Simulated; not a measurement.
A nudged elastic band was laid between two geometries of CH4 + H5NOSi (13 atoms, charge 0, multiplicity 1).

All numbers below come from RKS BLYP/def2-SVP.

```
movable images  : 5
climbing image  : yes
spring          : 5.0 eV/Å²
optimiser       : quadratic models (default)
start path      : through a guess of the saddle point
force threshold : 0.05 eV/Å
iteration limit : 60
end points      : relaxed
```

Image 0:

```xyz
13
Properties=species:S:1:pos:R:3
Si -0.128 2.101 0.259
N -0.622 0.460 0.589
H 1.348 2.188 0.455
H -0.557 2.348 -1.159
O -0.716 3.314 1.279
H 0.478 -1.811 -0.526
C 0.842 -2.798 -0.869
H -1.512 0.093 0.240
H -0.363 0.000 1.467
H -1.671 3.498 1.220
H 1.661 -3.143 -0.208
H 1.222 -2.713 -1.905
H 0.016 -3.536 -0.843
```

Image 6:

```xyz
13
Properties=species:S:1:pos:R:3
Si 1.043 0.585 -0.795
N -2.539 0.363 1.760
H 2.321 1.362 -0.873
H 0.089 1.090 -1.850
O 0.435 0.873 0.752
H -1.977 -0.491 1.859
C 1.393 -1.248 -1.129
H -2.633 0.586 0.761
H -2.040 1.135 2.220
H -0.505 0.642 0.910
H 2.098 -1.664 -0.380
H 1.848 -1.374 -2.134
H 0.466 -1.859 -1.102
```

What changes between the two ends?

Bonds broken: Si1–N2, H6–C7. Bonds formed: Si1–C7, N2–H6. CH4 + H5NOSi becomes CH6OSi + H3N.

Give the energies along the band, and the barrier.

The run converged. The highest image is number 3 of 0 to 6, 259.8 kJ/mol above the first end and 200.5 kJ/mol above the last; the last end lies 59.2 kJ/mol above the first. Neighbouring images differ by up to 2.6 eV, so the band resolves the path poorly. A vibrational analysis at the climbing image gives one clearly imaginary mode, 1059i cm⁻¹: a first-order saddle point. The orbitals stay closed-shell, which can raise the energy where a bond breaks towards radicals; this wasn't checked here.

```tsv
image	path coordinate (Å)	energy (kJ/mol)	Si1–N2 (Å)	H6–C7 (Å)	Si1–C7 (Å)
0	0.00	0.0	1.75	1.11	5.12
1	1.88	1.6	1.74	1.11	4.46
2	3.76	10.4	1.74	1.11	3.55
3	5.64	259.8	1.94	1.59	2.38
4	7.87	107.8	2.94	2.38	1.94
5	10.10	61.6	4.22	3.28	1.90
6	12.33	59.2	4.41	4.57	1.90
```

What is the geometry of the highest image?


```xyz
13
Properties=species:S:1:pos:R:3
Si 0.266 0.858 0.016
N -1.072 -0.276 0.854
H 1.603 0.719 0.658
H -0.105 1.105 -1.418
O -0.131 2.369 0.736
H -0.461 -1.015 0.174
C 0.768 -1.322 -0.788
H -2.066 -0.088 0.651
H -0.957 -0.407 1.870
H -0.837 2.874 0.292
H 1.320 -2.030 -0.126
H 1.538 -0.856 -1.442
H 0.134 -1.930 -1.477
```

The band took 39 iterations and of the order of 8 core-minutes.

The run took 3.9 min on 2 threads of Intel(R) Xeon(R) Platinum 8488C (Sapphire Rapids), on a shared host, peak memory 0.16 GiB.
